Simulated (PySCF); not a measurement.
Bonds: Sn1-P2 2.518 Å, P2-C3 1.861 Å, P2-C4 1.861 Å. Sn1 carries H11, H12, H13; C3 carries H5, H6, H7; C4 carries H8, H9, H10.

Geometry: PBE0-D3(BJ)/def2-SVP; GIAO shifts from PySCF, gas phase, scalar relativity only through the core potential, averaged over equivalent atoms.

At B3LYP/pcSseg-1 (def2-TZVP on Sn) (153 basis functions, 22 s wall time on 1 thread of an x86-64 server CPU, shared host):
```tsv
atoms	δ (ppm)
P2	-105.9
C3/C4	14.2
H11/H12/H13	4.44
H5/H6/H7/H8/H9/H10	1.27
```

δ = σ(ref) − σ, references computed at the same level: $^{31}$P (297.42 ppm) vs H3PO4; $^{13}$C (179.24 ppm), $^{1}$H (31.38 ppm) vs TMS.

Problem. Estimate the result of repeating the calculation with PBE0/pcSseg-1 (def2-TZVP on Sn).

Solution. 
| atoms | δ at PBE0/pcSseg-1 (def2-TZVP on Sn) | change |
| --- | --- | --- |
| P2 | -128.1 | -22.2 |
| C3/C4 | 13.0 | -1.2 |
| H11/H12/H13 | 4.50 | +0.06 |
| H5/H6/H7/H8/H9/H10 | 1.26 | -0.01 |

Chemical shifts δ = σref − σ; H3PO4 for $^{31}$P (σref 310.13); $^{13}$C (σref 184.41), $^{1}$H (σref 31.27) against TMS, all at this level.

The largest change is at P2 (phosphorus bonded to 2 C, Sn). Cost: 153 basis functions, 21 s wall time on 1 thread of an x86-64 server CPU, shared host.

Sn is described by an effective core potential, so it has no shielding of its own here; spin–orbit effects on the atoms bonded to it, which can be large, are absent, and the values of these neighbours are rough. Experimental scales use liquid or dissolved standards, which lie at an offset from isolated H3PO4.
